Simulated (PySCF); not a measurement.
Geometries of 2 isomers of C4H6GeO, from PBE0-D3(BJ)/def2-SVP geometry optimisation, gas phase (PySCF 2.14.0). One conformer each, no zero-point energy, no frequencies.

Question: Which is lower in electronic energy at this level?
A.
```xyz
12
angstrom
Ge     2.110    0.067   -0.084
C      0.188    0.022    0.106
C     -0.640    0.133    1.192
C     -1.977    0.015    0.703
C     -1.862   -0.155   -0.645
O     -0.568   -0.154   -1.011
H      2.531    1.232   -0.997
H      2.620   -1.251   -0.691
H      2.695    0.262    1.323
H     -0.327    0.282    2.224
H     -2.901    0.053    1.276
H     -2.588   -0.287   -1.443
```
B.
```xyz
12
angstrom
C      1.945    0.838    0.149
C      1.186   -0.056   -0.493
C      0.992   -1.108   -1.476
C     -0.052   -0.725   -0.752
O     -1.322   -0.861   -0.474
Ge    -2.033    0.136    0.887
H      1.516    1.481    0.921
H      3.006    0.946   -0.082
H      1.432   -1.739   -2.242
H     -3.537   -0.058    0.689
H     -1.522   -0.465    2.203
H     -1.567    1.581    0.675
```

Answer: A. That is `[GeH3][c]1ccco1`, 51.1 kcal/mol below the other.

| SMILES | atoms numbered as above | E (Eh) | relative (kcal/mol) | relative (kJ/mol) | dipole (D) |
| --- | --- | --- | --- | --- | --- |
| [GeH3][c]1ccco1 | [GeH3:1][c:2]1[cH:3][cH:4][cH:5][o:6]1 | -2307.27776 | 0.0 | 0.0 | 0.79 |
| C=C1C=C1[O][GeH3] | [CH2:1]=[C:2]1[CH:3]=[C:4]1[O:5][GeH3:6] | -2307.19626 | 51.1 | 214.0 | 2.57 |

As drawn, the lower has an aromatic ring, which the higher lacks; the higher has a three-membered ring and a C=C bond outside aromatic rings, which the lower lacks.

Of two timed runs behind this (PBE0-D3(BJ)/def2-SVP geometry optimisation; inputs of 12 atoms), the shorter needed 60 s of wall time and the longer 2.4 min, on one thread of Arm Neoverse V1 (where recorded). Some hosts were shared, so the times are rough.
